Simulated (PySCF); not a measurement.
Isomers of C7H12N2, mass 124.100 u with the commonest isotopes. Theory: PBE0/pcSseg-1 in PySCF (dipole) on a GFN2-xTB geometry, gas phase. One conformer each, none proved a minimum here; rigid rotors.

Question: Order these by rotational constant C, largest first.
A. `[CH2:1]=[CH:2][CH2:3][N:4]1[CH2:5][C@@H:6]([CH3:7])[CH:8]=[N:9]1` with C1–C2–C3–N4 124°, C2–C3–N4–C5 -62°
B. `CC(C)(C)c1cn[nH]c1`
C. `[CH2:1]=[CH:2]/[CH:3]=[N:4]\[N:5]=[C:6](\[CH3:7])[CH2:8][CH3:9]` with C1–C2–C3–N4 178°, C3–N4–N5–C6 -105°, N5–C6–C8–C9 105°
D. `[CH3:1][CH2:2][C@H:3]([CH3:4])[n:5]1[cH:6][cH:7][cH:8][n:9]1` with C1–C2–C3–C4 -175°, C2–C3–N5–C6 -118°
E. `[CH3:1][CH:2]([CH3:3])/[N:4]=[CH:5]/[C:6]#[C:7][CH2:8][NH2:9]` with C1–C2–N4–C5 122°, C7–C8–N9–H 59° and -59°
F. `[CH3:1][CH2:2][CH2:3][CH2:4][n:5]1[cH:6][cH:7][cH:8][n:9]1` with C1–C2–C3–C4 -177°, C2–C3–C4–N5 67°, C3–C4–N5–C6 80°

Answer: D (1108 MHz), B (1066 MHz), A (948.4 MHz), F (884.9 MHz), C (790.3 MHz), E (503.9 MHz).

Question: Order these by rotational constant B, largest first.
A. `[CH3:1][CH:2]([CH3:3])/[N:4]=[CH:5]/[C:6]#[C:7][CH2:8][NH2:9]` with C1–C2–N4–C5 122°, C7–C8–N9–H 59° and -59°
B. `[CH2:1]=[CH:2][CH2:3][N:4]1[CH2:5][C@@H:6]([CH3:7])[CH:8]=[N:9]1` with C1–C2–C3–N4 124°, C2–C3–N4–C5 -62°
C. `[CH3:1][CH2:2][CH2:3][CH2:4][n:5]1[cH:6][cH:7][cH:8][n:9]1` with C1–C2–C3–C4 -177°, C2–C3–C4–N5 67°, C3–C4–N5–C6 80°
D. `[CH2:1]=[CH:2]/[CH:3]=[N:4]\[N:5]=[C:6](\[CH3:7])[CH2:8][CH3:9]` with C1–C2–C3–N4 178°, C3–N4–N5–C6 -105°, N5–C6–C8–C9 105°
E. `[CH2:1]=[CH:2][N:3]1[CH2:4][CH2:5][CH2:6][N:7]1[CH:8]=[CH2:9]` with C1–C2–N3–C4 -25°, C6–N7–C8–C9 146°, C2–N3–C4–C5 -143°, N3–C4–C5–C6 21°, C4–C5–C6–N7 -35°, C5–C6–N7–C8 -96°
F. `[CH3:1][CH2:2][C@H:3]([CH3:4])[n:5]1[cH:6][cH:7][cH:8][n:9]1` with C1–C2–C3–C4 -175°, C2–C3–N5–C6 -118°
G. `CC(C)(C)c1cn[nH]c1`

Answer: E (1604 MHz), F (1314 MHz), G (1195 MHz), B (1107 MHz), C (951.6 MHz), D (917.3 MHz), A (513.4 MHz).

Question: Order these by out-of-plane moment Σ m c² = (Ia + Ib − Ic)/2, smallest first.
A. `CC(C)(C)c1cn[nH]c1`
B. `[CH3:1][CH2:2][C@H:3]([CH3:4])[n:5]1[cH:6][cH:7][cH:8][n:9]1` with C1–C2–C3–C4 -175°, C2–C3–N5–C6 -118°
C. `[CH3:1][CH2:2][CH2:3][CH2:4][n:5]1[cH:6][cH:7][cH:8][n:9]1` with C1–C2–C3–C4 -177°, C2–C3–C4–N5 67°, C3–C4–N5–C6 80°
D. `[CH2:1]=[CH:2][CH2:3][N:4]1[CH2:5][C@@H:6]([CH3:7])[CH:8]=[N:9]1` with C1–C2–C3–N4 124°, C2–C3–N4–C5 -62°
E. `[CH3:1][CH:2]([CH3:3])/[N:4]=[CH:5]/[C:6]#[C:7][CH2:8][NH2:9]` with C1–C2–N4–C5 122°, C7–C8–N9–H 59° and -59°
F. `[CH:1]#[C:2][CH2:3][NH:4]/[N:5]=[C:6](/[CH3:7])[CH2:8][CH3:9]` with C2–C3–N4–N5 -91°, C3–N4–N5–C6 158°, N5–C6–C8–C9 -83°
G. `[CH2:1]=[CH:2][N:3]1[CH2:4][CH2:5][CH2:6][N:7]1[CH:8]=[CH2:9]` with C1–C2–N3–C4 -25°, C6–N7–C8–C9 146°, C2–N3–C4–C5 -143°, N3–C4–C5–C6 21°, C4–C5–C6–N7 -35°, C5–C6–N7–C8 -96°

Answer: G (46.89 u·Å²), E (49.12 u·Å²), D (49.67 u·Å²), A (55.07 u·Å²), C (56.03 u·Å²), F (59.56 u·Å²), B (61.11 u·Å²).

| SMILES | point group | Ia (u·Å²) | Ib (u·Å²) | Ic (u·Å²) | κ | μa (D) | μb (D) | μc (D) |
| --- | --- | --- | --- | --- | --- | --- | --- | --- |
| CC[C@H](C)n1cccn1 | C1 | 193.53 | 384.66 | 455.98 | -0.73 | 1.04 | 0.27 | 1.79 |
| CC(C)(C)c1cn[nH]c1 | – | 161.56 | 422.83 | 474.25 | -0.87 | 0.69 | 2.16 | 0.00 |
| C=C/C=N\N=C(\C)CC | C1 | 198.38 | 550.97 | 639.45 | -0.86 | 0.59 | 2.09 | 0.41 |
| CC(C)/N=C/C#CCN | C1 | 116.90 | 984.33 | 1002.98 | -1.00 | 0.90 | 0.63 | 0.80 |
| CCCCn1cccn1 | C1 | 152.08 | 531.09 | 571.12 | -0.95 | 0.81 | 1.57 | 1.27 |
| C=CCN1C[C@@H](C)C=N1 | C1 | 175.58 | 456.63 | 532.87 | -0.84 | 0.47 | 1.90 | 0.84 |
| C=CN1CCCN1C=C | C1 | 237.97 | 315.12 | 459.31 | -0.02 | 1.23 | 2.29 | 0.09 |
| C#CCN/N=C(/C)CC | C1 | 207.56 | 544.29 | 632.73 | -0.84 | 0.53 | 1.60 | 0.66 |

Timing: 8 timed runs behind this (PBE0/pcSseg-1 NMR shielding; inputs of 21 atoms) took 37 s to 2.1 min of wall time each (median 48 s), on one thread of Arm Neoverse V1 or Intel Xeon Platinum 8375C (where recorded). Some hosts were shared with other jobs, which can slow a run.
